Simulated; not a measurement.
The same redistribution along the group B, Al, In.

Isolated molecules relaxed with PBE0-D4/def2-TZVP; ΔE leaves out vibrations. CCSD(T)/CBS is the MP2 limit (def2-TZVPP, def2-QZVPP) plus CCSD(T) − MP2 in def2-TZVPP, frozen cores. DFT in def2-TZVPP. B3LYP here is the variant with VWN-RPA as its local correlation; programs differ in this. def2 core potentials past Kr. For In outer-core shells are correlated without core-valence functions, which leaves a few kJ/mol of doubt a bond. Scalar relativity is left out up to krypton. One conformer a species, not always the lowest.

| reaction | MP2/CBS(def2) (kcal/mol) | B3LYP-D4 (kcal/mol) |
| --- | --- | --- |
| `[SiH3]OB(S)Cl` + `[NH2][Zn][SH]` → `SB(S)Cl` + `[NH2][Zn][O][SiH3]` | 20.3 | 22.6 |
| `[SiH3][O][Al]([SH])[Cl]` + `[NH2][Zn][SH]` → `[SH][Al]([SH])[Cl]` + `[NH2][Zn][O][SiH3]` | 18.7 | 20.0 |
| `[SiH3][O][In]([SH])[Cl]` + `[NH2][Zn][SH]` → `[SH][In]([SH])[Cl]` + `[NH2][Zn][O][SiH3]` | -3.4 | -3.9 |

(1) Give the CCSD(T)/CBS values in the same order. (Best estimate.)

Largest T1 diagnostic: 0.015, for `[NH2][Zn][O][SiH3]`.

Results:

(1) Computed: 21.4, 19.1, -2.7 kcal/mol.

Wall times of runs on species here (6 to 9 atoms): PBE0-D4/def2-TZVPP single point (8 runs), 1.4 to 7 s each; PBE0-D4/def2-TZVP vibrational analysis (7 runs), 34 s to 4 min each. They ran on 2 to 4 threads of various AMD EPYC and Arm Neoverse processors (where recorded). Some hosts were shared, and the program was a development build.
